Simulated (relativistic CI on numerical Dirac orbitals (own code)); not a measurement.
Radial Dirac CI calculation of Fm IV.

Command:

```sh
python run_levels.py task.json out
```

Input:

```
atom Fm  Z=100  charge=3  electrons=97
nucleus A=257  rms_radius_fm=5.8852
hamiltonian dirac-coulomb  breit=on  qed=off  c_scale=1
orbitals kli  potential=per-configuration
slater_scale 1
correlation none
mixing on
grid step=0.0125 r_max=80.9
scf mixing=0.4 start=green max_iterations=150 tolerance=2e-08 node_fill=0.05
configurations
  [Rn] 5f11
  [Rn] 5f10 7s
end
```

Output:

```
SCF 1: [Rn] 5f11
 iter      energy (Ha)   residual   last orbital (Ha)
    1    -34785.425048   3.62e+00     -4.12509
    2    -34855.889081   1.28e+00     -2.52001
    3    -34861.264916   4.37e-01     -2.14606
    4    -34861.989752   1.73e-01     -2.18135
    5    -34862.116487   3.73e-02     -2.11009
    6    -34862.115626   1.22e-02     -2.08966
    7    -34862.120059   3.04e-03     -2.09649
    8    -34862.119451   2.64e-04     -2.09634
    9    -34862.119444   2.22e-04     -2.09635
   10    -34862.119395   3.52e-06     -2.09626
   11    -34862.119394   3.47e-07     -2.09626
   12    -34862.119394   1.28e-07     -2.09626
   13    -34862.119394   2.07e-09     -2.09626
SCF 2: [Rn] 5f10 7s
 iter      energy (Ha)   residual   last orbital (Ha)
    1    -34789.722345   3.52e+00     -1.76801
    2    -34855.374027   1.29e+00     -1.24990
    3    -34860.966510   4.23e-01     -1.10578
    4    -34861.599957   2.25e-01     -1.10063
    5    -34861.732850   7.08e-02     -1.08017
    6    -34861.731521   1.79e-02     -1.06782
    7    -34861.736647   2.56e-04     -1.07009
    8    -34861.737146   2.10e-03     -1.07024
    9    -34861.736686   4.86e-05     -1.06990
   10    -34861.736698   9.75e-06     -1.06991
   11    -34861.736696   1.31e-07     -1.06991
   12    -34861.736696   6.40e-08     -1.06991
   13    -34861.736696   1.81e-09     -1.06991
orbital energies (Ha): 5p3/2 -10.8926  5d3/2 -6.6990  5d5/2 -6.1811  6s -3.5458  6p1/2 -2.6744  6p3/2 -2.0963  5f5/2 -1.5981  5f7/2 -1.5230
configuration averages (Ha): Dirac-Coulomb, Breit, QED
  5f11                        -34862.119394   51.227161    0.000000
  5f10 7s                     -34861.736696   51.232468    0.000000
levels: no., configuration, term, J, E (cm-1), weight
   1 5f11                   4I*  15/2             0.0  0.92
   2 5f11                   2G*  9/2          11290.3  0.39
   3 5f11                   4I*  13/2         12492.1  0.97
   4 5f11                   2H*  11/2         12855.6  0.52
   5 5f11                   2P*  3/2          17501.4  0.33
   6 5f11                   4I*  9/2          21342.9  0.40
   7 5f11                   4I*  11/2         24128.4  0.49
   8 5f11                   4F*  5/2          25266.6  0.52
   9 5f11                   4F*  7/2          25543.5  0.84
  10 5f11                   4S*  3/2          27319.9  0.43
  11 5f11                   2K*  15/2         29910.8  0.80
  12 5f11                   2G*  7/2          30828.1  0.37
  13 5f11                   4G*  9/2          31025.2  0.49
  14 5f11                   2H*  11/2         33564.8  0.51
lowest total energy -34811.078912 Ha
end: converged
```

Against the reference input this run has: QED terms off. The reference run ends at -34774.408514 Ha with Breit and QED terms.

With so few configurations and no correlation, terms lie too far apart (by 10 to 50 % or more near neutrality), their order can be wrong, and levels of other configurations are missing.
